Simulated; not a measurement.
# Redistribution: CH2Br2 + C2H3Br → CH3Br + C2H2Br2

Species: CH2Br2 (dibromomethane) `BrCBr`, singlet; C2H3Br (vinyl bromide) `C=CBr`, singlet; CH3Br (bromomethane) `CBr`, singlet; C2H2Br2 `Br/C=C\Br`, singlet. The partners trade Br for H; both sit on C, so the bond types are kept.

Shapes, held fixed at every level: PBE0-D4/def2-TZVP. Programs: an electronic-structure code. The zero-point and thermal change to 298 K, harmonic and unscaled (PBE0-D4/def2-TZVP), is 0.0 kJ/mol.

Task: Estimate ΔH(298 K) of this reaction.

Result: The highest level, CCSD(T)/def2-TZVPP, gives ΔH(298 K) = -13.6 kJ/mol; the levels span -18.1 to -11.8. The column of differences is taken from that level and isn't an error. No measured value is set beside it here. Relativity is left out for Br. Outer-core shells of Br are correlated in most correlated rows, in sets that cover them unevenly. Core time is wall time times threads, on shared x86 and Arm servers, and rough.

```json
{"level": "HF/def2-SVP", "kind": "Hartree–Fock", "ΔH(298 K) (kJ/mol)": "-11.8", "less CCSD(T)/def2-TZVPP": "+1.8", "core time (sum over the molecules)": "–"}
{"level": "SPW92/def2-TZVPP", "kind": "LDA", "ΔH(298 K) (kJ/mol)": "-18.1", "less CCSD(T)/def2-TZVPP": "-4.5", "core time (sum over the molecules)": "10 s"}
{"level": "PBE-D4/def2-TZVPP", "kind": "GGA", "ΔH(298 K) (kJ/mol)": "-15.3", "less CCSD(T)/def2-TZVPP": "-1.7", "core time (sum over the molecules)": "19 s"}
{"level": "B3LYP-D4/def2-TZVPP", "kind": "global hybrid", "ΔH(298 K) (kJ/mol)": "-13.3", "less CCSD(T)/def2-TZVPP": "+0.3", "core time (sum over the molecules)": "32 s"}
{"level": "BHLYP-D4/def2-TZVPP", "kind": "global hybrid", "ΔH(298 K) (kJ/mol)": "-13.0", "less CCSD(T)/def2-TZVPP": "+0.6", "core time (sum over the molecules)": "24 s"}
{"level": "B2PLYP/def2-TZVPP", "kind": "double hybrid", "ΔH(298 K) (kJ/mol)": "-13.0", "less CCSD(T)/def2-TZVPP": "+0.6", "core time (sum over the molecules)": "39 s"}
{"level": "MP2/def2-SVP", "kind": "perturbation theory", "ΔH(298 K) (kJ/mol)": "-17.9", "less CCSD(T)/def2-TZVPP": "-4.3", "core time (sum over the molecules)": "–"}
{"level": "CCSD(T)/def2-TZVPP", "kind": "coupled cluster or CI", "ΔH(298 K) (kJ/mol)": "-13.6", "less CCSD(T)/def2-TZVPP": "0.0", "core time (sum over the molecules)": "2 min"}
```

Cost: 32 timed runs behind this (inputs of 5 to 6 atoms) needed 0.5 s to 1.9 min of wall time each (median 2.1 s), on 2 to 4 threads of various AMD EPYC and Arm Neoverse processors (where recorded), plus one NVIDIA H100 GPU for one of the runs. Among them: CCSD(T)/def2-SVP single point (4 runs), 1.1 to 11 s each on 2 to 4 threads; BHLYP-D4/def2-TZVPP single point (4 runs), 1.1 to 5 s each on 2 to 4 threads; B3LYP-D4/def2-TZVPP single point (4 runs), 1.4 to 7 s each on 2 to 4 threads; PBE0-D4/def2-TZVP vibrational analysis (4 runs), 26 s to 1.9 min each on 2 to 4 threads. The times give a sense of scale, and aren't a controlled comparison. Some hosts and some GPUs were shared with other jobs. The program was a development build.
